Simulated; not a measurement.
Program: an electronic-structure code.

The input (input.yaml):

```yaml
crystal:
  periodic: [false, false, false]
  atoms:
    - { symbol: Sn, position_ang: [0.0, 0.0, 0.0] }
    - { symbol: O, position_ang: [0.0, 0.0, 2.31] }
    - { symbol: H, position_ang: [-0.9095, -0.2814, 2.6471] }
    - { symbol: H, position_ang: [1.6408, 0.0, -0.5794] }
    - { symbol: H, position_ang: [-0.8195, 1.4198, -0.5794] }
    - { symbol: O, position_ang: [-0.9232, -1.5994, -0.6527] }
    - { symbol: H, position_ang: [-1.3778, -2.065, 0.1197] }
    - { symbol: Cl, position_ang: [1.0084, -2.3658, 0.8545] }
    - { symbol: H, position_ang: [0.5236, -1.2283, 2.0705] }
basis:
  gaussian: { orbitals: def2-SVP }
hamiltonian:
  xc: pbe
  dispersion: d4
neb:
  order_check: false
  images: 7
  f_tol: 0.05
  max_iterations: 8
  final_atoms:
    - { symbol: Sn, position_ang: [0.0, 0.0, 0.0] }
    - { symbol: O, position_ang: [0.0, 0.0, 2.31] }
    - { symbol: H, position_ang: [-0.9095, -0.2814, 2.6471] }
    - { symbol: H, position_ang: [1.6408, 0.0, -0.5794] }
    - { symbol: H, position_ang: [-0.8195, 1.4198, -0.5794] }
    - { symbol: O, position_ang: [-0.9232, -1.5994, -0.6527] }
    - { symbol: H, position_ang: [-1.3778, -2.065, 0.1197] }
    - { symbol: Cl, position_ang: [1.0084, -2.3658, 0.8545] }
    - { symbol: H, position_ang: [0.5236, -1.2283, 2.0705] }
  initial_path:
    images:
      - { positions_ang: [[0.0, 0.0, 0.0], [0.0, 0.0, 2.31], [-0.9095, -0.2814, 2.6471], [1.6408, 0.0, -0.5794], [-0.8195, 1.4198, -0.5794], [-0.9232, -1.5994, -0.6527], [-1.3778, -2.065, 0.1197], [1.0084, -2.3658, 0.8545], [0.5236, -1.2283, 2.0705]] }
      - { positions_ang: [[0.0, 0.0, 0.0], [0.0, 0.0, 2.31], [-0.9095, -0.2814, 2.6471], [1.6408, 0.0, -0.5794], [-0.8195, 1.4198, -0.5794], [-0.9232, -1.5994, -0.6527], [-1.3778, -2.065, 0.1197], [1.0084, -2.3658, 0.8545], [0.5236, -1.2283, 2.0705]] }
      - { positions_ang: [[0.0, 0.0, 0.0], [0.0, 0.0, 2.31], [-0.9095, -0.2814, 2.6471], [1.6408, 0.0, -0.5794], [-0.8195, 1.4198, -0.5794], [-0.9232, -1.5994, -0.6527], [-1.3778, -2.065, 0.1197], [1.0084, -2.3658, 0.8545], [0.5236, -1.2283, 2.0705]] }
      - { positions_ang: [[0.0, 0.0, 0.0], [0.0, 0.0, 2.31], [-0.9095, -0.2814, 2.6471], [1.6408, 0.0, -0.5794], [-0.8195, 1.4198, -0.5794], [-0.9232, -1.5994, -0.6527], [-1.3778, -2.065, 0.1197], [1.0084, -2.3658, 0.8545], [0.5236, -1.2283, 2.0705]] }
      - { positions_ang: [[0.0, 0.0, 0.0], [0.0, 0.0, 2.31], [-0.9095, -0.2814, 2.6471], [1.6408, 0.0, -0.5794], [-0.8195, 1.4198, -0.5794], [-0.9232, -1.5994, -0.6527], [-1.3778, -2.065, 0.1197], [1.0084, -2.3658, 0.8545], [0.5236, -1.2283, 2.0705]] }
      - { positions_ang: [[0.0, 0.0, 0.0], [0.0, 0.0, 2.31], [-0.9095, -0.2814, 2.6471], [1.6408, 0.0, -0.5794], [-0.8195, 1.4198, -0.5794], [-0.9232, -1.5994, -0.6527], [-1.3778, -2.065, 0.1197], [1.0084, -2.3658, 0.8545], [0.5236, -1.2283, 2.0705]] }
      - { positions_ang: [[0.0, 0.0, 0.0], [0.0, 0.0, 2.31], [-0.9095, -0.2814, 2.6471], [1.6408, 0.0, -0.5794], [-0.8195, 1.4198, -0.5794], [-0.9232, -1.5994, -0.6527], [-1.3778, -2.065, 0.1197], [1.0084, -2.3658, 0.8545], [0.5236, -1.2283, 2.0705]] }
      - { positions_ang: [[0.0, 0.0, 0.0], [0.0, 0.0, 2.31], [-0.9095, -0.2814, 2.6471], [1.6408, 0.0, -0.5794], [-0.8195, 1.4198, -0.5794], [-0.9232, -1.5994, -0.6527], [-1.3778, -2.065, 0.1197], [1.0084, -2.3658, 0.8545], [0.5236, -1.2283, 2.0705]] }
      - { positions_ang: [[0.0, 0.0, 0.0], [0.0, 0.0, 2.31], [-0.9095, -0.2814, 2.6471], [1.6408, 0.0, -0.5794], [-0.8195, 1.4198, -0.5794], [-0.9232, -1.5994, -0.6527], [-1.3778, -2.065, 0.1197], [1.0084, -2.3658, 0.8545], [0.5236, -1.2283, 2.0705]] }
  spring: -5.0
```

Command:

```bash
$ dft run input.yaml --threads 2 --pin off --max-ram 3072MiB --backend cpu --events-out ev --progress --plain --runs-dir out
```

Question: What does the program answer?

Answer: The input was rejected before any iteration.

```
Error: 2 input errors — fix all and re-run
  1. invalid value for `neb.spring`: must be finite and > 0; got -5 eV/Å²
  2. invalid value for `neb.final_atoms`: is identical to crystal.atoms — the two endpoints must differ for a path to exist
```

Timing: the PBE-D4/def2-SVP path search behind this (9 atoms in its input) lasted 0.06 s of wall time on 2 threads of AMD EPYC 7R43 (Zen 3). The host was shared, and the program was a development build.
